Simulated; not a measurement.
The numbers below are computed, except where a source is named.
The thulium ion Tm+, 68 electrons, occupied as [Kr] 4d10 4f13 5p6 6s1 6p2 (not the ground configuration). Level of theory: scalar-relativistic Kohn-Sham, exchange-only r2SCAN, spin-polarised, spherical densities, finite nucleus; open shells are filled with parallel spins first (spin-orbit coupling, left out, can overturn this in heavy ions); meta-GGA in the generalised Kohn-Sham scheme; Fermi nuclear charge, rms radius 5.2256 fm (a radial shooting solver on a logarithmic mesh with Libxc functionals).

Unscreened Slater integrals over Kohn-Sham orbitals (cm^-1). They are taken over the spin-up orbitals.

integral    value
F0(6p,6p)   51989
F2(6p,6p)   28690
F0(6p,6s)   56064
G1(6p,6s)   36108
F0(6p,4f)   68270
F2(6p,4f)  8583.5
G2(6p,4f)  2300.3
G4(6p,4f)  2071.1
F0(6p,5p)   65323
F2(6p,5p)   15787
G0(6p,5p)  3131.3
G2(6p,5p)  4204.0
F0(6s,6s)   61897
F0(6s,4f)   80195
G3(6s,4f)  2913.6
F0(6s,5p)   76227
G1(6s,5p)  6002.8
F0(4f,4f)  270830
F2(4f,4f)  126880
F4(4f,4f)   79241
F6(4f,4f)   56905
F0(4f,5p)  169420
F2(4f,5p)   57832
G2(4f,5p)   30120
G4(4f,5p)   23225
F0(5p,5p)  141150
F2(5p,5p)   76271

Derived for the open shells (J is the average intra-shell exchange parameter used in DFT+U). 4f: F4/F2 = 0.625, F6/F2 = 0.448, J = (286 F2 + 195 F4 + 250 F6)/6435 = 10250 cm^-1. 6p: J = F2/5 = 5738 cm^-1.

Run time: the calculation behind this took 0.26 s (wall time) on one thread (processor not recorded).
